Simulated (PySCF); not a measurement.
PySCF input (CCSD(T)/cc-pVDZ):

```python
from pyscf import gto, scf, mp, cc as ccmod

mol = gto.M(
    atom='''
    C    -0.00000000   -0.00000000   -0.62581252
    N     0.00000000    0.00000000    0.53641073
    ''',
    basis='cc-pvdz',
    charge=0,
    spin=1,
    symmetry='C2v',
    verbose=4,
)

mf = scf.UHF(mol)
mf.conv_tol = 1e-10
mf.max_cycle = 100
mf.kernel()
mp2 = mp.MP2(mf, frozen=2).run()
cc = ccmod.CCSD(mf, frozen=2)
cc.max_cycle = 100
cc.kernel()
et = cc.ccsd_t()
print(f'E(CCSD(T)) = {cc.e_tot + et:.9f}')
```

End of the output:

```
Extra cycle  E= -92.2130407983773  delta_E=    0  |g|= 3.83e-08  |ddm|= 1.01e-07
converged SCF energy = -92.2130407983773  <S^2> = 1.1129461  2S+1 = 2.3349056

******** <class 'pyscf.mp.ump2.UMP2'> ********
nocc = (np.int64(5), np.int64(4)), nmo = (26, 26)
frozen orbitals 2
E(UMP2) = -92.437103597452  E_corr = -0.22406279907465
E(SCS-UMP2) = -92.426291661085  E_corr = -0.213250862707628
E_corr(same-spin) = -0.0641821109791759
E_corr(oppo-spin) = -0.159880688095474

******** <class 'pyscf.cc.uccsd.UCCSD'> ********
CC2 = 0
CCSD nocc = (np.int64(5), np.int64(4)), nmo = (26, 26)
frozen orbitals 2
max_cycle = 100
direct = 0
conv_tol = 1e-07
conv_tol_normt = 1e-06
diis_space = 6
diis_start_cycle = 0
diis_start_energy_diff = 1e+09
Init t2, MP2 energy = -0.224062800099565
Init E_corr(UCCSD) = -0.224062800099567
cycle = 1  E_corr(UCCSD) = -0.228762436094272  dE = -0.00469963599  norm(t1,t2) = 0.109651
cycle = 2  E_corr(UCCSD) = -0.2413092066769  dE = -0.0125467706  norm(t1,t2) = 0.0592692
cycle = 3  E_corr(UCCSD) = -0.248926733459255  dE = -0.00761752678  norm(t1,t2) = 0.0497042
cycle = 4  E_corr(UCCSD) = -0.262410853161597  dE = -0.0134841197  norm(t1,t2) = 0.0298095
cycle = 5  E_corr(UCCSD) = -0.261735439585426  dE = 0.000675413576  norm(t1,t2) = 0.0137576
cycle = 6  E_corr(UCCSD) = -0.262652708225212  dE = -0.00091726864  norm(t1,t2) = 0.00803476
cycle = 7  E_corr(UCCSD) = -0.263101976302829  dE = -0.000449268078  norm(t1,t2) = 0.00481845
cycle = 8  E_corr(UCCSD) = -0.26287511062959  dE = 0.000226865673  norm(t1,t2) = 0.00199847
cycle = 9  E_corr(UCCSD) = -0.262976745783735  dE = -0.000101635154  norm(t1,t2) = 0.00104028
cycle = 10  E_corr(UCCSD) = -0.262966615887953  dE = 1.01298958e-05  norm(t1,t2) = 0.0004748
cycle = 11  E_corr(UCCSD) = -0.262938176300548  dE = 2.84395874e-05  norm(t1,t2) = 0.000226775
cycle = 12  E_corr(UCCSD) = -0.262922260527339  dE = 1.59157732e-05  norm(t1,t2) = 9.27426e-05
cycle = 13  E_corr(UCCSD) = -0.262920049198153  dE = 2.21132919e-06  norm(t1,t2) = 2.16739e-05
cycle = 14  E_corr(UCCSD) = -0.262920004530947  dE = 4.46672059e-08  norm(t1,t2) = 7.38763e-06
cycle = 15  E_corr(UCCSD) = -0.262919924952227  dE = 7.95787201e-08  norm(t1,t2) = 2.11882e-06
cycle = 16  E_corr(UCCSD) = -0.262919962856587  dE = -3.79043595e-08  norm(t1,t2) = 5.42061e-07
UCCSD converged
E(UCCSD) = -92.47596076123392  E_corr = -0.2629199628565869
UCCSD(T) correction = -0.0121837386871347
E(CCSD(T)) = -92.488144500
```

The determinant is spin-contaminated: <S^2> is 1.11 against 0.75 for a pure state.
